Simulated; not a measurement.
Isolated molecules relaxed with PBE0-D4/def2-TZVP; ΔE leaves out vibrations. CBS: MP2 limit from def2 TZ/QZ plus the TZ coupled-cluster correction, frozen cores. Each species was taken in one conformer, which may not be the lowest.

`BC(=C)CC` + `OB[SiH2][AlH2]` → `BOB[SiH2][AlH2]` + `C=CCC`  (ligand exchange at a B–C bond)

| level | ΔE (kcal/mol) |
| --- | --- |
| SCS-MP2/def2-TZVPP | -21.2 |
| CCSD/def2-TZVPP | -21.7 |

Problem. What does CCSD(T)/CBS give? (Best estimate.)

Solution. The program gave: -21.7 kcal/mol. The listed levels differ from it by 0.5, 0.0 kcal/mol.

Largest T1 diagnostic among the species: 0.017.

The D4 term adds +0.9 kcal/mol with B3LYP and +0.5 kcal/mol with PBE0; it sums over pairs of atoms, weighted by their polarisabilities, and B3LYP, whose exchange is more repulsive, gets the larger term. In def2-TZVPP, CCSD(T) changes the Hartree–Fock value by +3.2 kcal/mol (the triples alone add +0.5 kcal/mol) and MP2 changes it by +3.9 kcal/mol.

B3LYP here is the variant with VWN-RPA as its local correlation; programs differ in this.

CCSD(T)/CBS has its own doubt, a few kJ/mol and more with outer-core shells, so smaller differences from it don't rank the levels.

Wall-clock times of runs on species here (10 to 14 atoms): PBE0-D4/def2-TZVPP single point (4 runs), 1.4 to 3.1 s each; CCSD(T)/def2-TZVPP single point (4 runs), 28 s to 3.5 min each. They ran on 2 to 4 threads of various AMD EPYC and Arm Neoverse processors (where recorded). Some hosts were shared, and the program was a development build.
